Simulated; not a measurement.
Polarisabilities and homonuclear dispersion coefficients (atomic units). Calculated with a radial shooting solver on a logarithmic mesh with Libxc functionals: scalar-relativistic Kohn-Sham, LB94 model potential, spin-polarised, spherical densities, finite nucleus; open shells are filled with parallel spins first; Fermi nuclear charge, rms radius of each element as measured or else 0.836 A^(1/3) + 0.57 fm. Response by self-consistent Sternheimer equations with the Hartree and adiabatic LDA kernel, the relativistic mass of each level held fixed and spin-orbit coupling left out. "Uncoupled" leaves out the induced potential. Quadrupole and octupole values are given only where no p, d or f shell is open.

species  configuration  alpha1 (bohr^3)  alpha1, uncoupled  alpha2 (bohr^5)  alpha3 (bohr^7)       C6      C8  recommended alpha1
Si        [Ne] 3s2 3p2            39.95              58.95                -                -    321.9       -        37.3 +/- 0.7
Si+       [Ne] 3s2 3p1            18.15              29.67                -                -    92.94       -                   -
Si2+          [Ne] 3s2            10.65              18.10            32.45            158.6    34.66   666.5                   -
Si3+          [Ne] 3s1            6.276              7.446            11.75            42.55    11.05   139.7                   -
Si4+              [Ne]           0.1699             0.1901           0.1108           0.1195   0.1267  0.4275                   -
Si5+      [He] 2s2 2p5           0.1425             0.1668                -                -  0.08124       -                   -
Si6+      [He] 2s2 2p4           0.1311             0.1618                -                -  0.05528       -                   -

Recommended values: Schwerdtfeger and Nagle, table of static dipole polarisabilities (2023 update), measured or computed.

Run times: 7 timed runs behind this needed 0.3 to 4.2 s of wall time each (median 0.43 s), on one thread (processor not recorded).
